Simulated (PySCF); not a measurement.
A mixed set of molecules.

All values: CAM-B3LYP/def2-SVPD (PySCF) at PBE0-D3(BJ)/def2-SVP geometries, gas phase, one conformer each. Core orbitals are frozen in the response; Δα² is half the sum of the squared differences of the principal polarisabilities. Atoms past krypton carry effective core potentials. The calculation is non-relativistic apart from the core potentials, for germanium too.

Question: Rank by HOMO energy, highest first.
A. `C=CC[SiH2]CC`
B. `C[C@H]1C[C@@H]([SiH3])C1`
C. `C[CH2][In]([CH2]C)[CH2]C`
D. `[CH3][GeH2][c]1cccs1`

Answer: C (-7.71 eV), D (-8.08 eV), A (-8.39 eV), B (-9.20 eV).

Question: Rank by dipole moment, highest first.
A. `[CH3:1][GeH2:2][c:3]1[cH:4][cH:5][cH:6][s:7]1` with C1–Ge2–C3–C4 -117°
B. `[CH3:1][C@H:2]1[CH2:3][C@@H:4]([SiH3:5])[CH2:6]1` with C1–C2–C3–C4 142°, C2–C3–C4–Si5 -141°, C3–C4–C6–C2 19°, C1–C2–C6–C4 -142°
C. `[CH2:1]=[CH:2][CH2:3][SiH2:4][CH2:5][CH3:6]` with C1–C2–C3–Si4 105°, C2–C3–Si4–C5 -59°, C3–Si4–C5–C6 -59°

Answer: B (1.08 D), A (0.64 D), C (0.34 D).

Question: Rank by vertical ionisation energy (ΔSCF), lowest first.
A. `C/C=C(/C)C[SiH3]`
B. `[CH3][GeH2][c]1cccs1`
C. `C=CC[SiH2]CC`
D. `C[C@H]1C[C@@H]([SiH3])C1`

Answer: A (8.46 eV), B (8.67 eV), C (9.15 eV), D (9.84 eV).

All values together:

| SMILES | formula | μ (D) | HOMO (eV) | LUMO (eV) | α (Å³) | Δα (Å³) | electrons | α per electron (Å³) | ΔSCF removal energy (eV) |
| --- | --- | --- | --- | --- | --- | --- | --- | --- | --- |
| [CH3][GeH2][c]1cccs1 | C5H8GeS | 0.64 | -8.08 | 0.39 | 15.69 | 6.46 | 86 | 0.182 | 8.67 |
| C[CH2][In]([CH2]C)[CH2]C | C6H15In | 0.26 | -7.71 | -0.14 | 16.76 | 5.90 | 100 | 0.168 | – |
| C=CC[SiH2]CC | C5H12Si | 0.34 | -8.39 | 1.14 | 13.24 | 3.10 | 56 | 0.236 | 9.15 |
| C[C@H]1C[C@@H]([SiH3])C1 | C5H12Si | 1.08 | -9.20 | 1.27 | 12.88 | 3.42 | 56 | 0.230 | 9.84 |
| C/C=C(/C)C[SiH3] | C5H12Si | 0.62 | -7.80 | 1.14 | 13.50 | 4.05 | 56 | 0.241 | 8.46 |

Conformers: `[CH3:1][GeH2:2][c:3]1[cH:4][cH:5][cH:6][s:7]1` with C1–Ge2–C3–C4 -117°; `C[CH2][In]([CH2]C)[CH2]C`; `[CH2:1]=[CH:2][CH2:3][SiH2:4][CH2:5][CH3:6]` with C1–C2–C3–Si4 105°, C2–C3–Si4–C5 -59°, C3–Si4–C5–C6 -59°; `[CH3:1][C@H:2]1[CH2:3][C@@H:4]([SiH3:5])[CH2:6]1` with C1–C2–C3–C4 142°, C2–C3–C4–Si5 -141°, C3–C4–C6–C2 19°, C1–C2–C6–C4 -142°; `[CH3:1]/[CH:2]=[C:3](/[CH3:4])[CH2:5][SiH3:6]` with C2–C3–C5–Si6 88°.

A dash marks a removal energy that wasn't run or isn't settled.

Run times: 5 timed runs behind this (TDDFT CAM-B3LYP/def2-SVPD; inputs of 15 to 22 atoms) took 1.7 to 6.4 min of wall time each (median 3.8 min), on one thread of various Arm Neoverse and Intel Xeon processors. The hosts were shared, so the times are rough.
